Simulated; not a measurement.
Reactions of CH3CdClO, SMILES `C[O][Cd][Cl]`.

Program: an electronic-structure code. Geometries: PBE0-D4/def2-TZVP. ΔE: electronic, gas phase. CCSD(T)/CBS is the MP2 limit (def2-TZVPP, def2-QZVPP) plus CCSD(T) − MP2 in def2-TZVPP, frozen cores. This one scheme is used for every species. Functionals use def2-TZVPP. def2 core potentials past Kr. For Cd, Ge, Sn outer-core shells are correlated without core-valence functions, which leaves a few kJ/mol of doubt a bond. Scalar relativity is left out up to krypton. Each species was taken in one conformer, which may not be the lowest.

```tsv
reaction	CCSD(T)/CBS(def2) (kcal/mol)
`C[O][Cd][Cl]` + `[CH2]1[NH][SnH2]1` → `C[N]1[CH2][SnH2]1` + `[OH][Cd][Cl]`	-12.1
`C[O][Cd][Cl]` + H₂O → `[OH][Cd][Cl]` + CH₃OH	?
`C[O][Cd][Cl]` + H–F → `[F][Cd][Cl]` + CH₃OH	?
`C[O][Cd][Cl]` + `N[SiH](F)S` → `CS[SiH](N)F` + `[OH][Cd][Cl]`	-13.0
`C[O][Cd][Cl]` + `[CH3][Ge]([NH2])([OH])[Cl]` → `C[O][Cd][OH]` + `[CH3][Ge]([NH2])([Cl])[Cl]`	21.2
`C[O][Cd][Cl]` + `C[B](F)[AlH2]` → `[F][Cd][Cl]` + `CO[B](C)[AlH2]`	-8.9
```

(1) Fill in the missing values. (An estimate is asked.)

Largest T1 diagnostic: 0.017, for `C[O][Cd][OH]`.

## Answers

(1) The program gave: `C[O][Cd][Cl]` + H₂O → `[OH][Cd][Cl]` + CH₃OH: -1.7 kcal/mol; `C[O][Cd][Cl]` + H–F → `[F][Cd][Cl]` + CH₃OH: -8.2 kcal/mol.

Wall-clock times of runs on species here (2 to 11 atoms): CCSD(T)/def2-QZVPP single point (3 runs), 0.75 to 87 s each on 2 threads; PBE0-D4/def2-TZVP vibrational analysis (12 runs), 0.8 s to 1.9 min each on 2 to 4 threads. They ran on various AMD EPYC and Arm Neoverse processors (where recorded). Some hosts were shared, and the program was a development build.
